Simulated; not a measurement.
The gradient vanishes at this geometry of ZrH2Cl.

```xyz
4

Zr     0.0575     0.0989     0.0000
H      1.9242     0.1061     0.0000
H     -0.8705     1.7186     0.0000
Cl    -1.1112    -1.9237     0.0000
```
Charge 0, spin multiplicity 2.

### Question
Minimum or saddle, according to PBE/def2-TZVP with def2 ECPs, unrestricted?

### Answer
First-order saddle, 180i cm⁻¹. Vibrational wavenumbers (cm⁻¹): 180i, 346, 382, 682, 1618, 1631. The lowest imaginary mode moves mainly H2, H3. Stepping along it and relaxing lowers the energy by 0.43 kcal/mol: the bonds are kept, in a shape that is pyramidal, angles summing to 348° (that point against this one: another conformation or arrangement), and the point group is then Cs (minimum). At the final point <S²> = 0.75. Spin–orbit coupling is left out, which matters for heavy atoms. The multiplicity was held at 2; other spin states were not compared, and one may lie lower.
